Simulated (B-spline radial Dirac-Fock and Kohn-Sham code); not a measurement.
## Electron momentum distribution of Fr⁵⁸⁺: Compton profiles

System: the Fr⁵⁸⁺ ion, configuration [Ar] 3d10 4s1.

Input file task.json (cfg lists n, l and occupation; rrms is the nuclear radius in fm):

```json
{"items": [{
  "Z": 87,
  "q": 58,
  "cfg": [[1, 0, 2], [2, 0, 2], [2, 1, 6], [3, 0, 2], [3, 1, 6], [3, 2, 10], [4, 0, 1]],
  "A": 223,
  "rrms": 5.6951,
  "do": ["scatter"],
  "s": [0.0, 0.05, 0.1, 0.15, 0.2, 0.25, 0.3, 0.35, 0.4, 0.45, 0.5, 0.6, 0.7, 0.8, 0.9, 1.0, 1.1, 1.2, 1.4, 1.6, 1.8, 2.0, 2.5, 3.0, 3.5, 4.0, 5.0, 6.0],
  "pz": [0, 0.1, 0.2, 0.3, 0.4, 0.5, 0.6, 0.8, 1.0, 1.2, 1.4, 1.6, 1.8, 2.0, 2.5, 3.0, 4.0, 5.0, 7.0, 10.0, 15.0, 20.0, 30.0, 40.0, 60.0, 100.0],
  "hv_scatter": [2000, 8047.8, 10000, 17479.3, 20000, 30000, 50000, 200000]
}]}
```

Run with: `python xray_run.py task.json out`

Method: the impulse approximation on Dirac-Fock orbitals of the configuration average with a finite nucleus. Computed with a radial atomic solver. pz is in atomic units of momentum; subshell profiles are per electron, for a selection of subshells; open shells are spread over both j values by their weights.

| pz | J total | J 1s1/2 | J 3d3/2 | J 3d5/2 | J 4s1/2 |
| --- | --- | --- | --- | --- | --- |
| 0 | 0.8754 | 0.00809 | 0.0252 | 0.0260 | 0.102 |
| 0.5 | 0.8732 | 0.00809 | 0.0252 | 0.0260 | 0.100 |
| 0.6 | 0.8723 | 0.00809 | 0.0252 | 0.0260 | 0.0998 |
| 0.8 | 0.8699 | 0.00809 | 0.0252 | 0.0260 | 0.0980 |
| 1 | 0.8668 | 0.00809 | 0.0252 | 0.0260 | 0.0959 |
| 1.2 | 0.8631 | 0.00809 | 0.0252 | 0.0260 | 0.0933 |
| 1.4 | 0.8589 | 0.00809 | 0.0252 | 0.0260 | 0.0903 |
| 1.6 | 0.8541 | 0.00809 | 0.0252 | 0.0260 | 0.0870 |
| 1.8 | 0.8489 | 0.00809 | 0.0252 | 0.0260 | 0.0834 |
| 2 | 0.8432 | 0.00808 | 0.0252 | 0.0260 | 0.0796 |
| 2.5 | 0.8274 | 0.00808 | 0.0252 | 0.0260 | 0.0694 |
| 3 | 0.8101 | 0.00807 | 0.0252 | 0.0259 | 0.0588 |
| 4 | 0.7736 | 0.00805 | 0.0252 | 0.0259 | 0.0395 |
| 5 | 0.7377 | 0.00803 | 0.0252 | 0.0259 | 0.0256 |
| 7 | 0.6702 | 0.00797 | 0.0249 | 0.0255 | 0.0150 |
| 10 | 0.5611 | 0.00784 | 0.0234 | 0.0238 | 0.0137 |
| 15 | 0.3685 | 0.00755 | 0.0175 | 0.0174 | 0.00417 |
| 20 | 0.2330 | 0.00716 | 0.0105 | 0.0101 | 0.00170 |
| 30 | 0.1008 | 0.00619 | 0.00271 | 0.00243 | 0.000978 |
| 40 | 0.04930 | 0.00514 | 0.000652 | 0.000546 | 0.000206 |
| 60 | 0.01650 | 0.00325 | 5.12e-05 | 3.75e-05 | 5.33e-05 |
| 100 | 0.003828 | 0.00117 | 1.21e-06 | < 1e-6 | 2.70e-05 |

J(0) = 0.8754. The 3p3/2 subshell gives the largest part, 18 %.

Mean momentum ⟨p⟩ by subshell (a.u.): 1s1/2 100, 2s1/2 35.8, 2p1/2 46.7, 2p3/2 38.8, 3s1/2 18.4, 3p1/2 21.8, 3p3/2 19.6, 3d3/2 23.4, 3d5/2 22.7, 4s1/2 11.7.
